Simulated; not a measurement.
Spin states of [Ge3H7]+, started from a rough xTB geometry. Each multiplicity (1, 3) was relaxed separately from this start (or a copy with other small noise):

```xyz
10

Ge     2.1580     0.5219    -0.1582
Ge     0.0148    -0.8696    -0.3716
Ge    -2.0141     0.2371     0.5127
H      3.6440    -0.0297     0.0145
H      2.4507     2.0388    -0.0906
H      0.1795    -1.0206    -1.9197
H      0.6432    -2.1099     0.2138
H     -3.0701    -0.8334     0.4571
H     -2.3276     1.3328    -0.4995
H     -1.6783     0.7326     1.8415
```

Charge 1. Energies are electronic, without zero-point terms. Only these multiplicities were tried. The multiplicity alone is fixed; the spatial state is the one that the search reached.

Give the order of the spin states from PBE0/def2-TZVP (unrestricted).

Singlet < triplet. The singlet lies lowest; the triplet follows 38.6 kcal/mol above it.

| state | ΔE (kcal/mol) | <S²> | point group | bonding | Hessian |
|---|---|---|---|---|---|
| singlet | 0.0 | 0.00 | Cs | same bonds | minimum |
| triplet | 38.6 | 2.01 | C1 | same bonds | minimum |

- singlet: Distances (Å): Ge1–Ge2 2.411, Ge1–H4 1.536, Ge1–H5 1.536, Ge2–Ge3 2.479, Ge2–H6 1.530, Ge2–H7 1.530, Ge3–H8 1.528, Ge3–H9 1.528 (the first ones only); angles (°): Ge2–Ge1–H4 124.3, Ge2–Ge1–H5 124.3, H4–Ge1–H5 110.9, Ge1–Ge2–Ge3 103.4, Ge1–Ge2–H6 103.9, Ge1–Ge2–H7 103.9, Ge3–Ge2–H6 114.7, Ge3–Ge2–H7 114.7 (the first ones only).
- triplet: Bond lengths (Å): Ge1–Ge2 2.573, Ge1–H4 1.545, Ge1–H5 1.541, Ge2–Ge3 2.550, Ge2–H6 1.529, Ge2–H7 1.530, Ge3–H8 1.538, Ge3–H9 1.524 (the first ones only); angles (°): Ge2–Ge1–H4 99.9, Ge2–Ge1–H5 102.9, H4–Ge1–H5 117.2, Ge1–Ge2–Ge3 83.6, Ge1–Ge2–H6 113.0, Ge1–Ge2–H7 114.0, Ge3–Ge2–H6 113.8, Ge3–Ge2–H7 114.0 (the first ones only).
